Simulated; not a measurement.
Calculated with an electronic-structure code (gas phase, PBE0-D4/def2-TZVP geometries, no zero-point term in ΔE). CBS: MP2 limit from def2 TZ/QZ plus the TZ coupled-cluster correction, frozen cores. Each species was taken in one conformer, which may not be the lowest.

Consider the ligand exchange at the Al–C bond: `N[CH]([AlH2])[SiH3]` + `C[Si](O)(F)Cl` → `C[Si](F)(Cl)[O][AlH2]` + `NC[SiH3]`.

`N[CH]([AlH2])[SiH3]`:

Z-matrix (Å, degrees):
```
C
Al 1 1.963
Si 1 1.878 2 106.6
N 1 1.464 2 112.1 3 118.0
H 1 1.107 2 107.4 3 -114.3
H 2 1.587 1 119.4 3 53.2
H 2 1.588 1 119.1 3 -128.2
H 3 1.492 1 110.7 2 47.7
H 3 1.489 1 110.6 2 -72.2
H 3 1.491 1 110.6 2 167.0
H 4 1.012 1 112.3 2 174.3
H 4 1.011 1 113.1 2 51.7
```

`C[Si](O)(F)Cl`:

Cartesian coordinates in Å:
```
C -0.051 1.183 -0.470
Si 0.263 -0.509 0.164
O -0.997 -0.988 1.068
F 1.595 -0.533 1.034
Cl 0.587 -1.849 -1.352
H -0.938 1.193 -1.105
H 0.800 1.536 -1.054
H -0.212 1.870 0.364
H -1.047 -1.902 1.353
```

`C[Si](F)(Cl)[O][AlH2]`:

```xyz
11

C     0.239    0.265   -1.955
Si    0.600    0.504   -0.169
F     2.139    0.203    0.102
Cl    0.299    2.462    0.364
O    -0.283   -0.444    0.776
Al   -0.962   -1.033    2.214
H     0.429   -0.773   -2.241
H    -0.807    0.495   -2.168
H     0.867    0.915   -2.567
H    -2.000   -2.209    2.061
H    -0.521   -0.385    3.582
```

`NC[SiH3]`:

Cartesian coordinates in Å:
```
N -1.416 -0.534 -0.029
C -0.146 -0.205 -0.666
Si 0.975 0.695 0.552
H -1.277 -1.168 0.748
H -2.045 -0.991 -0.677
H -0.336 0.484 -1.496
H 0.395 -1.063 -1.096
H 1.136 -0.133 1.780
H 0.397 2.008 0.938
H 2.318 0.907 -0.054
```

| species | MP2/def2-QZVPP energy (Eh) |
| --- | --- |
| `N[CH]([AlH2])[SiH3]` | -628.51378 |
| `C[Si](O)(F)Cl` | -964.34740 |
| `C[Si](F)(Cl)[O][AlH2]` | -1206.99081 |
| `NC[SiH3]` | -385.93578 |

**Question.** Work out ΔE.

**Answer.** ΔE = (-1206.99081) + (-385.93578) − (-628.51378) − (-964.34740) = -0.06541 Eh = -41.0 kcal/mol. CCSD(T)/CBS gives -40.6 kcal/mol.

Largest T1 diagnostic among the species: 0.011.

The D4 term adds +0.8 kcal/mol with B3LYP and +0.3 kcal/mol with PBE0; it sums over pairs of atoms, weighted by their polarisabilities, and B3LYP, whose exchange is more repulsive, gets the larger term. From PBE to PBE0 (25 % exact exchange), in def2-TZVPP and without D4, ΔE moves by −1.4 kcal/mol.

B3LYP here is the variant with VWN-RPA as its local correlation; programs differ in this.

Wall times of runs on species here (9 to 12 atoms): PBE0-D4/def2-TZVPP single point (4 runs), 1.9 to 6 s each; MP2/def2-QZVPP single point (4 runs), 14 to 35 s each; PBE0-D4/def2-TZVP relaxation (4 runs), 18 s to 4.5 min each; PBE0-D4/def2-TZVP vibrational analysis (2 runs), 81 s to 1.8 min each; CCSD(T)/def2-TZVPP single point (4 runs), 38 s to 7 min each. They ran on 2 to 4 threads of Arm Neoverse V1 or Arm Neoverse V2 (where recorded). Some hosts were shared, and the program was a development build.
